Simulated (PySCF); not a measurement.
Isomers of C7H9FGe, one conformer each; single-point electronic energies without zero-point terms and without any empirical dispersion term.

Level: PBE0/pcSseg-1 in PySCF, non-relativistic, each on one gas-phase PBE0-D3(BJ)/def2-SVP geometry that isn't relaxed in the solvent. The solvent is an IEF-PCM continuum (Bondi radii, 1.10 Å for H, scaled by 1.2). Only the electrostatic response of the medium enters. Spin–orbit coupling is left out although an atom past zinc is present.

```csv
isomer,"relative energy, gas (kcal/mol)",dipole (D)
`FCc1cc[c]([GeH3])cc1`,0.0,1.62
`C=C[C]1=CC(F)=[CH][Ge@H]1[CH3]`,22.7,1.88
`C=C(C)[C]1=C(F)C=[CH][GeH2]1`,29.2,0.94
`C=[C](F)[Ge@H]1[CH]=CC=[C]1C`,34.5,1.19
`C=C[CH2][Ge@H]1[CH]=CC=[C]1F`,38.1,1.38
```

Question: How do the relative energies look in chloroform (ε = 4.711)?

Answer: 
```tsv
isomer	relative energy, solvent (kcal/mol)	E(solvent) − E(gas) (kcal/mol)	dipole in solvent (D)
`FCc1cc[c]([GeH3])cc1`	0.0	-3.3	1.87
`C=C[C]1=CC(F)=[CH][Ge@H]1[CH3]`	23.5	-2.5	2.31
`C=C(C)[C]1=C(F)C=[CH][GeH2]1`	30.5	-1.9	1.19
`C=[C](F)[Ge@H]1[CH]=CC=[C]1C`	35.3	-2.5	1.47
`C=C[CH2][Ge@H]1[CH]=CC=[C]1F`	38.7	-2.7	1.70
```

The order is unchanged. Conformers: `[F:1][CH2:2][c:3]1[cH:4][cH:5][c:6]([GeH3:7])[cH:8][cH:9]1` with F1–C2–C3–C4 -90°; `[CH2:1]=[CH:2][C:3]1=[CH:4][C:5]([F:6])=[CH:7][Ge@H:8]1[CH3:9]` with C1–C2–C3–C4 178°; `[CH2:1]=[C:2]([CH3:3])[C:4]1=[C:5]([F:6])[CH:7]=[CH:8][GeH2:9]1` with C1–C2–C4–C5 -179°; `[CH2:1]=[C:2]([F:3])[Ge@H:4]1[CH:5]=[CH:6][CH:7]=[C:8]1[CH3:9]` with C1–C2–Ge4–C5 129°; `[CH2:1]=[CH:2][CH2:3][Ge@H:4]1[CH:5]=[CH:6][CH:7]=[C:8]1[F:9]` with C1–C2–C3–Ge4 -100°, C2–C3–Ge4–C5 -40°. `FCc1cc[c]([GeH3])cc1` gains most from the continuum, while `C=C[C]1=CC(F)=[CH][Ge@H]1[CH3]` has the largest gas-phase dipole. The gains span 1.4 kcal/mol, the gas-phase energies 38.1 kcal/mol.

Timing: 10 timed runs behind this (PBE0/pcSseg-1 NMR shielding; inputs of 18 atoms) took 70 s to 2.8 min of wall time each (median 2.1 min), on one thread of Arm Neoverse N1 or Intel Xeon at 2.5 GHz. The hosts were shared, so the times are rough.
